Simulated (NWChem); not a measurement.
Species: InNH4F2; SMILES of its parts N.[InH]([F])[F]

```xyz
8

In    -0.3724    -0.1904     0.0000
H     -1.2433    -1.6545     0.0000
F     -0.1633     0.9634    -1.5952
F     -0.1633     0.9634     1.5952
N      1.9365    -0.2520     0.0000
H      2.1490     0.3095     0.8274
H      2.5157    -1.0893     0.0000
H      2.1490     0.3095    -0.8274
```
Atoms are numbered in this order, from 1.

Program: NWChem. STO-3G and 3-21G are far too small for this property and stand as cheap habits. Structure relaxed at the PBE0/def2-SVP level. def2 effective core potentials on In; no spin-orbit coupling. Field at 589 nm.

```json
[
 {"level": "B3LYP/STO-3G (all-electron, non-relativistic)", "isotropic polarisability (bohr³)": "21.6", "anisotropy (bohr³)": "1.7", "relative time": "1"},
 {"level": "B3LYP/def2-SVP (core potentials)", "isotropic polarisability (bohr³)": "37.8", "anisotropy (bohr³)": "9.1", "relative time": "2"},
 {"level": "B3LYP/def2-SVPD (core potentials)", "isotropic polarisability (bohr³)": "47.9", "anisotropy (bohr³)": "8.6", "relative time": "5"}
]
```

The last column is a rough cost ratio, cheapest run = 1.
